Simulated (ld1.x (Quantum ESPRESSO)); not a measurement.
**Scattering properties, TM potential for ytterbium (Yb)**

| Quantity | Value |
| --- | --- |
| Element | Yb (Z = 70) |
| Generator | ld1.x (Quantum ESPRESSO) 7.5 |
| Type | norm-conserving Troullier–Martins (Kleinman–Bylander form) |
| Functional | PBE |
| Relativity | scalar-relativistic |
| Frozen core | [Xe] |
| Valence charge | 16 |
| Reference configuration | 4f14 5d0 6s1.5 6p0 (charge +0.5) |
| Partial waves | 6s (bound): rc 3.05 bohr; 6p (bound, empty): rc 3.55 bohr; 5d (bound, empty): rc 2.05 bohr; 4f (bound): rc 1.25 bohr |
| Local potential | all-electron potential smoothed inside 2.25 bohr (lloc = -1) |
| Core correction | a·sin(br)/r model core, default radius (core density twice the valence density) |

The phase is arctan(r·u′/u) with u = r·R(r), unwrapped; energies in Ry, scanned from -2 to 5 Ry. A pole is an energy at which the radial function vanishes at the test radius. The pseudo phase is shifted by a multiple of π to meet the all-electron one at the reference energy, and phase errors are pseudo minus all-electron; the curves can meet again beyond the range given. Levels narrower than the energy grid can be missing from the lists of poles. n/a: not evaluated, since a narrow level or a reset projector energy made the automatic matching unsafe.

Q: For each channel, where are the poles, and over which energies does the pseudopotential scatter like the atom?

A:

```csv
channel,radius (bohr),reference energy (Ry),"poles, all-electron","poles, pseudo",unbroken range about the reference energy with phases within 0.05 rad,phase error 1 Ry above the reference energy (rad)
s,3.84,-0.48,"0.27, 4.23","0.26, 3.42",n/a,n/a
p,3.84,-0.24,1.09,"0.01, 1.25, 4.96",below -0.1,-3.104
d,3.84,-0.25,"0.03, 2.69","0.03, 2.69",the whole range,+0.000
f,3.84,-0.46,"-0.44, 1.90","-0.44, 2.00",below 0.6,+0.027
```

Note: ghost state, extra bound levels that the all-electron valence spectrum of the same l lacks: s at -27.1 eV. A true bound ghost makes a file unfit for plane-wave use.

Phases in the f channel:

| E (Ry) | all-electron | pseudo |
| --- | --- | --- |
| -2.00 | 1.398 | 1.398 |
| -1.52 | 1.377 | 1.377 |
| -1.04 | 1.345 | 1.345 |
| -0.56 | 1.280 | 1.281 |
| -0.08 | -1.932 | -1.930 |
| 0.40 | -2.228 | -2.216 |
| 0.88 | -3.768 | -3.691 |
| 1.36 | -4.520 | -4.494 |
| 1.84 | -4.698 | -4.676 |
| 2.32 | -4.809 | -4.776 |
| 2.80 | -4.972 | -4.886 |
| 3.28 | -5.918 | -5.160 |
| 3.76 | -7.535 | -6.966 |
| 4.24 | -7.733 | -7.618 |
| 4.72 | -7.809 | -7.747 |

Cost: the calculation behind this took 2.6 s (wall time) on one thread (processor not recorded).
